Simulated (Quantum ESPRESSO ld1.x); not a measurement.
Problem. The mean radii <r> (bohr) of the occupied orbitals of an atom or ion are listed with their occupations. All-electron calculation, Dirac Kohn-Sham, PBEsol, spin-unpolarised, spherical densities, point nucleus. Program: ld1.x of Quantum ESPRESSO 7.5.

| orbital | occ. | <r> |
|---|---|---|
| 1s1/2 | 2 | 0.01257 |
| 2s1/2 | 2 | 0.05194 |
| 2p1/2 | 2 | 0.04176 |
| 2p3/2 | 4 | 0.05271 |
| 3s1/2 | 2 | 0.1356 |
| 3p1/2 | 2 | 0.1271 |
| 3p3/2 | 4 | 0.1467 |
| 3d3/2 | 4 | 0.1261 |
| 3d5/2 | 6 | 0.1318 |
| 4s1/2 | 2 | 0.2934 |
| 4p1/2 | 2 | 0.2909 |
| 4p3/2 | 4 | 0.3288 |
| 4d3/2 | 4 | 0.3234 |
| 4d5/2 | 6 | 0.3344 |
| 4f5/2 | 6 | 0.3188 |
| 4f7/2 | 8 | 0.3241 |
| 5s1/2 | 2 | 0.6001 |
| 5p1/2 | 2 | 0.6200 |
| 5p3/2 | 4 | 0.6987 |
| 5d3/2 | 4 | 0.7647 |
| 5d5/2 | 6 | 0.7906 |
| 6s1/2 | 2 | 1.243 |
| 6p1/2 | 1 | 1.337 |
| 6p3/2 | 2 | 1.497 |
| 5f5/2 | 2.57143 | 1.016 |
| 5f7/2 | 3.42857 | 1.033 |

Name the element and its charge. Open shells, if any, are shared by 2j + 1.

Solution. Z = 97, berkelium, charge +8: Bk8+ in [Hg] 5f6 6p3. The 1s radius gives Z: for a bare nucleus <r> = (2 gamma + 1)/(2Z) with gamma = sqrt(1 - (Z/c)^2), 0.01244 bohr for Z = 97, and screening makes it slightly larger (0.01257 here). The occupations add up to 89, and the charge is Z minus that.

Cost: the run behind this took 1.6 s of wall time on one thread (processor not recorded).
